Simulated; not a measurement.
Relaxation of cis-NiCl2(CO)2 (NiC2Cl2O2) with RKS PBE0-D4/def2-SVP.

```sh
$ dft run in.yaml --threads 4 --pin off --events-out ev --progress --plain --max-ram 4787MiB
```

```yaml
crystal:
  periodic: [false, false, false]
  atoms:
    - {symbol: C, position_ang: [-1.462990, 0.644880, -0.031320]}
    - {symbol: C, position_ang: [0.662770, -1.456390, -0.004050]}
    - {symbol: Cl, position_ang: [2.273740, -0.043680, 0.061920]}
    - {symbol: Cl, position_ang: [-0.087250, 2.268590, 0.034430]}
    - {symbol: Ni, position_ang: [0.241360, 0.242960, 0.010650]}
    - {symbol: O, position_ang: [-2.576830, 0.907450, -0.058780]}
    - {symbol: O, position_ang: [0.949200, -2.563810, -0.012850]}
basis:
  gaussian: {orbitals: def2-SVP}
hamiltonian: {xc: pbe0, dispersion: d4}
scf: {lower_state_search: "off"}
output: {orbitals: {seedname: orbitals}}
relax: {f_tol: 0.02, max_steps: 100}
```

Run time 12 s (4 threads of Arm Neoverse V2 on a shared host).

Positions (Å) and forces (eV/Å) at steps 1, 2, 3, 4, 6 of 6:

```xyz
7
step=1 energy=-72218.8237 eV
C    -1.463    0.645   -0.031   -1.808   -0.343   -0.055
C     0.663   -1.456   -0.004   -0.283   -1.780   -0.035
Cl    2.274   -0.044    0.062    2.766    0.707    0.088
Cl   -0.087    2.269    0.034    0.672    2.835    0.065
Ni    0.241    0.243    0.011   -1.151   -1.194   -0.052
O    -2.577    0.907   -0.059    0.350   -0.541    0.001
O     0.949   -2.564   -0.013   -0.546    0.316   -0.011
7
step=2 energy=-72219.3041 eV
C    -1.474    0.624   -0.032   -1.412   -0.359   -0.045
C     0.641   -1.469   -0.005   -0.302   -1.396   -0.030
Cl    2.378   -0.022    0.065    0.803    0.464    0.030
Cl   -0.070    2.373    0.036    0.471    0.853    0.027
Ni    0.249    0.250    0.011    0.206    0.198    0.008
O    -2.596    0.831   -0.060    0.548   -0.301    0.011
O     0.872   -2.587   -0.016   -0.313    0.540   -0.001
7
step=3 energy=-72219.5398 eV
C    -1.486    0.538   -0.033   -0.084   -0.319   -0.008
C     0.556   -1.484   -0.008   -0.276   -0.066   -0.008
Cl    2.421    0.160    0.070    0.295   -0.022    0.008
Cl    0.107    2.419    0.041   -0.004    0.326    0.005
Ni    0.278    0.278    0.012    0.168    0.175    0.007
O    -2.605    0.689   -0.063   -0.165    0.071   -0.003
O     0.728   -2.600   -0.020    0.066   -0.165   -0.001
7
step=4 energy=-72219.5624 eV
C    -1.479    0.500   -0.034   -0.142   -0.005   -0.005
C     0.521   -1.474   -0.009    0.022   -0.114    0.000
Cl    2.461    0.176    0.072    0.012   -0.024    0.000
Cl    0.130    2.463    0.043   -0.016    0.004    0.000
Ni    0.305    0.308    0.013   -0.010    0.020    0.000
O    -2.603    0.623   -0.063    0.143    0.002    0.004
O     0.666   -2.595   -0.022   -0.009    0.117    0.001
7
step=6 energy=-72219.5627 eV
C    -1.481    0.499   -0.034   -0.005    0.010    0.000
C     0.524   -1.473   -0.008    0.010   -0.005    0.000
Cl    2.461    0.165    0.072   -0.004    0.001    0.000
Cl    0.124    2.464    0.042    0.001   -0.004    0.000
Ni    0.303    0.308    0.013   -0.001    0.000    0.000
O    -2.603    0.629   -0.063    0.003   -0.005    0.000
O     0.673   -2.593   -0.022   -0.004    0.003    0.000
```

The restricted singlet is unstable towards broken spin symmetry in Hartree–Fock (as tested in another run); at PBE0-D4/def2-SVP this wasn't settled. The relaxation made no stability test and no search for a lower SCF solution. No other spin state of charge 0 was run. Another isomer (singlet) lies 0.22 eV lower at PBE0-D4/def2-TZVP; other spin states weren't run for this one.
